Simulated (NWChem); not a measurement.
Molecule: CH₃FO₃Si; SMILES O=C[Si](O)(O)F

```xyz
9

O     -0.0376    -2.2961    -0.0364
C     -0.5392    -1.3375    -0.6063
Si    -0.0013     0.3943     0.0040
O      0.5987     1.2982    -1.2291
O      1.1223     0.1057     1.1650
F     -1.2865     1.1387     0.6151
H     -1.2629    -1.5092    -1.4342
H      1.4366     1.7524    -1.0590
H      1.1901    -0.8489     1.3441
```
Atoms are numbered in this order, from 1.

Results from NWChem. Medium grid unless said otherwise, to which SCAN and Minnesota functionals are sensitive. The geometry was optimised at B3LYP/6-31G* (spherical d). Hybrids' shares of exact exchange are those that their runs print; pure functionals count as 0. The functionals differ in more than this share.

| row | share of exact exchange | orbital gap (eV) |
|---|---|---|
| PBE/def2-TZVP | 0.00 | 2.87 |
| r2SCAN/def2-TZVP | 0.00 | 3.35 |
| TPSSh/def2-TZVP | 0.10 | 4.26 |
| B3LYP/def2-TZVP | 0.20 | withheld |
| PW6B95/def2-TZVP | 0.28 | 5.85 |

Fit a straight line of the last column on the one before it, predict the withheld value, and compare with the run.


1. Means of the 4 shown rows: x = 0.095, y = 4.082. Slope Σ(x − x̄)(y − ȳ)/Σ(x − x̄)² = 0.5126/0.05230 = 9.802; intercept 3.151.
2. The shown rows scatter about the line by 0.185 (root mean square); the largest residual is -0.28, at PBE/def2-TZVP.
3. At x = 0.20 (B3LYP/def2-TZVP; inside the shown range) the line gives 5.11.
4. The run gives 5.13, +0.02 from the line, 0.1 times the scatter.
